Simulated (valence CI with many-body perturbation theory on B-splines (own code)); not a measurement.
Forbidden lines of Cf⁵⁶⁺

Computed by configuration interaction combined with many-body perturbation theory (CI+MBPT): six valence electrons over a frozen Dirac-Fock core [Kr], radial functions for each j: 7 s, 7 p, 8 d, 6 f, 4 g, 1 h, with the one-electron correlation potential Σ1 (screened to all orders), the two-electron term Σ2, the three-electron term Σ3, Breit, model QED; selected single and double excitations, second order for the rest, scaled by the run's own slope (own B-spline code, finite nucleus).

No measured spectrum was set against this ion. As an estimate, large intervals hold to a few tenths of a per cent, small ones and those within an open d or f shell to about a per cent. Among the levels kept, up to 680 cm⁻¹ of a level comes from second order outside the variational space, and about a tenth of that is noise between levels of different J, which matters for small intervals. The list stops below the first excitations out of the core. Only levels of the ground parity were solved; by the run's estimate the other parity begins above the list, which can be wrong where configurations are misplaced.

Lines 51 to 88 of 88 in falling wavelength, among levels below 205.11 eV, chosen from the decays that carry over 1 % of a level's rate. Wavelengths and rates use the calculated energies. Electric multipoles are in the length gauge with retardation, E1 and E2 with the static RPA response of the core. M1 uses the relativistic operator with retardation. Weak lines are less certain than strong ones. Lines between different terms over intervals too small for the method are left out, as are lines whose strength nearly cancels. The highest levels of a list are the least certain. Branching is blank where the lifetime is uncertain.

Levels are named by their leading jj configuration (3d3/2^4 stands for four electrons in 3d with j = 3/2), which in mixed levels can hold well under half, so a name can repeat and another be missing. Letters in brackets count levels of one name in rising energy.

```tsv
λ vac (nm)	Upper	Lower	Type	A (s⁻¹)	Branch %
15.39	(4d3/2^2 4d5/2^4) J=4 [a]	(4d3/2^3 4d5/2^3) J=4 [a]	M1	6.54e+06	79.2
15.38	(4d3/2^2 4d5/2^4) J=6	(4d3/2^3 4d5/2^3) J=5	M1	8.45e+05	30.0
15.34	(4d3/2^2 4d5/2^4) J=4 [c]	(4d3/2^3 4d5/2^3) J=3 [c]	M1	1.94e+06	45.7
15.30	(4d3/2^2 4d5/2^4) J=2 [b]	(4d3/2^3 4d5/2^3) J=2 [a]	M1	2.23e+06	49.8
15.24	(4d3/2^2 4d5/2^4) J=4 [c]	(4d3/2^3 4d5/2^3) J=4 [b]	M1	1.47e+06	34.6
15.16	(4d3/2^2 4d5/2^4) J=3 [a]	(4d3/2^3 4d5/2^3) J=4 [a]	M1	2.70e+06	34.1
15.09	(4d3/2^2 4d5/2^4) J=3 [a]	(4d3/2^3 4d5/2^3) J=3 [a]	M1	3.23e+06	40.8
14.89	(4d3/2^2 4d5/2^4) J=5	(4d3/2^3 4d5/2^3) J=4 [a]	M1	2.87e+05	5.8
14.73	(4d3/2^3 4d5/2^3) J=0	(4d3/2^4 4d5/2^2) J=2	E2	2.33e+04	
14.71	(4d3/2^2 4d5/2^4) J=4 [b]	(4d3/2^3 4d5/2^3) J=5	M1	2.66e+06	67.6
14.70	(4d3/2^3 4d5/2^3) J=3 [b]	(4d3/2^4 4d5/2^2) J=4	M1	1.27e+06	72.9
14.63	(4d3/2^2 4d5/2^4) J=1	(4d3/2^3 4d5/2^3) J=1 [a]	M1	2.41e+06	35.8
14.28	(4d3/2^2 4d5/2^4) J=2 [c]	(4d3/2^3 4d5/2^3) J=3 [b]	M1	2.42e+05	3.4
14.26	(4d3/2^2 4d5/2^4) J=3 [b]	(4d3/2^3 4d5/2^3) J=4 [a]	M1	4.00e+05	7.3
14.20	(4d3/2^2 4d5/2^4) J=2 [b]	(4d3/2^3 4d5/2^3) J=1 [a]	M1	1.03e+05	2.3
14.14	(4d3/2^3 4d5/2^3) J=1 [b]	(4d3/2^4 4d5/2^2) J=2	M1	1.44e+05	6.3
14.11	(4d3/2^2 4d5/2^4) J=2 [c]	(4d3/2^3 4d5/2^3) J=2 [a]	M1	3.08e+05	4.4
14.07	(4d3/2^3 4d5/2^3) J=4 [b]	(4d3/2^4 4d5/2^2) J=2	E2	1.06e+03	1.4
13.98	(4d3/2^3 4d5/2^3) J=2 [b]	(4d3/2^4 4d5/2^2) J=2	M1	3.59e+05	94.1
13.98	(4d3/2^3 4d5/2^3) J=3 [c]	(4d3/2^4 4d5/2^2) J=2	M1	6.05e+05	54.6
13.84	(4d3/2^2 4d5/2^4) J=4 [b]	(4d3/2^3 4d5/2^3) J=3 [a]	M1	3.39e+05	8.6
13.84	(4d3/2^2 4d5/2^4) J=4 [c]	(4d3/2^3 4d5/2^3) J=3 [b]	M1	6.07e+04	1.4
13.80	(4d3/2^2 4d5/2^4) J=2 [d]	(4d3/2^3 4d5/2^3) J=3 [c]	M1	9.99e+05	27.6
13.80	(4d3/2^2 4d5/2^4) J=2 [d]	(4d3/2^3 4d5/2^3) J=2 [b]	M1	2.23e+05	6.2
13.75	(4d3/2^2 4d5/2^4) J=2 [b]	(4d3/2^3 4d5/2^3) J=3 [a]	M1	5.75e+05	12.8
13.65	(4d3/2^2 4d5/2^4) J=2 [d]	(4d3/2^3 4d5/2^3) J=1 [b]	M1	1.14e+06	31.3
13.39	(4d3/2^3 4d5/2^3) J=4 [b]	(4d3/2^4 4d5/2^2) J=4	M1	6.52e+04	85.0
13.39	(4d3/2^3 4d5/2^3) J=4 [b]	(4d3/2^4 4d5/2^2) J=4	E2	5.39e+03	7.0
13.32	(4d3/2^3 4d5/2^3) J=2 [b]	(4d3/2^4 4d5/2^2) J=4	E2	1.09e+04	2.8
13.31	(4d3/2^3 4d5/2^3) J=3 [c]	(4d3/2^4 4d5/2^2) J=4	M1	4.97e+05	44.9
12.79	(4d3/2^2 4d5/2^4) J=2 [c]	(4d3/2^3 4d5/2^3) J=3 [a]	M1	5.25e+05	7.5
12.57	(4d3/2^2 4d5/2^4) J=2 [d]	(4d3/2^3 4d5/2^3) J=3 [b]	M1	7.61e+05	21.0
12.48	(4d3/2^2 4d5/2^4) J=4 [c]	(4d3/2^3 4d5/2^3) J=4 [a]	M1	4.41e+05	10.4
12.44	(4d3/2^2 4d5/2^4) J=2 [d]	(4d3/2^3 4d5/2^3) J=2 [a]	M1	2.45e+05	6.8
12.43	(4d3/2^2 4d5/2^4) J=4 [c]	(4d3/2^3 4d5/2^3) J=3 [a]	M1	2.95e+05	7.0
12.25	(4d3/2^2 4d5/2^4) J=0 [b]	(4d3/2^3 4d5/2^3) J=1 [b]	M1	4.53e+06	96.4
11.71	(4d3/2^2 4d5/2^4) J=2 [d]	(4d3/2^3 4d5/2^3) J=1 [a]	M1	1.81e+05	5.0
10.66	(4d3/2^2 4d5/2^4) J=0 [b]	(4d3/2^3 4d5/2^3) J=1 [a]	M1	8.64e+04	1.8
```

Timing: the run behind this needed 22 min of wall time on one thread of Intel Xeon at 2.3 GHz. The host was shared with other jobs, which can slow a run.
